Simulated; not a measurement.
Ideal-gas functions of BrFH3NOSi (`N[Si](O)(F)Br`) at 298.15 K and 1 bar, from a frequency run at PBE0-D4/def2-TZVP.

Molar mass 160.02 g/mol, point group C1 (symmetry number 1), electronic degeneracy 1, moments of inertia 128.463, 331.209, 335.686 u Å². Harmonic wavenumbers (cm⁻¹, unscaled): 164, 184, 219, 268, 271, 329, 384, 443, 484, 795, 825, 878, 948, 1004, 1582, 3605, 3698, 3902.

Use S(trans) = R[1.5 ln M + 2.5 ln T − 1.1517]; rotational temperatures θ = 24.2544 K / I; S(rot) = R[ln(√π/σ · √(T³/θAθBθC)) + 1.5]; for each mode x = 1.438777 ν̃/T, S = R[x/(eˣ − 1) − ln(1 − e⁻ˣ)] and H = RT x/(eˣ − 1); 1 cm⁻¹ = 0.0119627 kJ/mol; R = 8.31446 J/(mol·K).

Question: By hand: the entropy, in J/(mol·K).

Answer: Translation 172.2. Rotation: θ = 0.1888, 0.0732, 0.0723 K, giving 117.0. Vibration, mode by mode: 10.47, 9.57, 8.23, 6.73, 6.65, 5.29, 4.28, 3.42, 2.93, 0.88, 0.79, 0.64, 0.48, 0.39, 0.03, 0.00, 0.00, 0.00, in all 60.8. Electronic 0.0. Sum 350.0 J/(mol·K).

Question: By hand: H − E and G − E in kJ/mol, counted from the electronic energy.

Answer: Zero-point energy ½ × 19983 × 0.0119627 = 119.5; thermal vibration 10.9; translation, rotation and pV give 4 RT = 9.9. H − E = 140.3 kJ/mol, and G − E = 140.3 − 298.15 × 350.0/1000 = 35.9 kJ/mol.

Vibration gives 17 % of the entropy. The sum counts one conformer and one mirror image; others add a mixing term.

Wall times of runs on this molecule (8 atoms): PBE0-D4/def2-TZVP relaxation, 35 s; PBE0-D4/def2-TZVP vibrational analysis, 2.3 min. They ran on 4 threads of Arm Neoverse V1. The hosts were shared, so the times are rough. The program was a development build.
